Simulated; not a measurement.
PBE against B3LYP (VWN5) for [H9Si4]+, multiplicity 1. Each level is taken at its own relaxed geometries (where no basis is named, def2-TZVP; DFT functionals carry a dispersion term only where D3 is named).

The structure compared is the lowest at B3LYP (VWN5) among those that both levels reach and that pass the checks made (modes over 15 cm⁻¹, clear bonding, no singlet with degenerate open orbitals and, where defined, T1 under 0.022 for singlets or 0.03 for open shells and <S²> within 0.1 of the pure value). Its geometry at B3LYP (VWN5):

```xyz
13

Si    -0.6958     2.2765    -0.0146
Si    -0.0044     0.0041     0.0504
Si     2.2364    -0.5709     0.5926
Si    -1.5449    -1.7037    -0.5411
H     -0.3754     2.6142    -1.4231
H      0.1139     3.0443     0.9491
H     -2.1463     2.3135     0.2524
H      2.2334    -1.9425     1.1357
H      2.7700     0.4434     1.5202
H      2.8634    -0.4992    -0.7499
H     -2.1180    -2.0109     0.7923
H     -0.7884    -2.8388    -1.1018
H     -2.5438    -1.1304    -1.4624
```
Charge +1, spin multiplicity 1.

| quantity | PBE | B3LYP (VWN5) | PBE − B3LYP (VWN5) |
|---|---|---|---|
| mean Si–H bond (Å) | 1.492 | 1.478 | +0.015 |
| mean Si–Si bond (Å) | 2.361 | 2.376 | -0.015 |
| highest mode (cm⁻¹) | 2221 | 2283 | -62 |
| harmonic zero-point energy (kcal/mol) | 44.98 | 46.85 | -1.87 |

The ab initio and DFT runs are restricted. Only some starts were tried; other isomers or loose complexes may lie lower. Modes are matched by rank, not by symmetry. 

B3LYP (VWN5) is itself an approximate functional, so these are differences between two approximations. Differences are taken before rounding.
Bonds are judged by distance (1.2 times the sum of covalent radii, 1.32 for bridging hydrogen, 1.5 where pieces are held stiffly; atoms across a flat four-ring of two O, N, S or halogen bridges, and doubly bridged s-block atoms, are not joined).
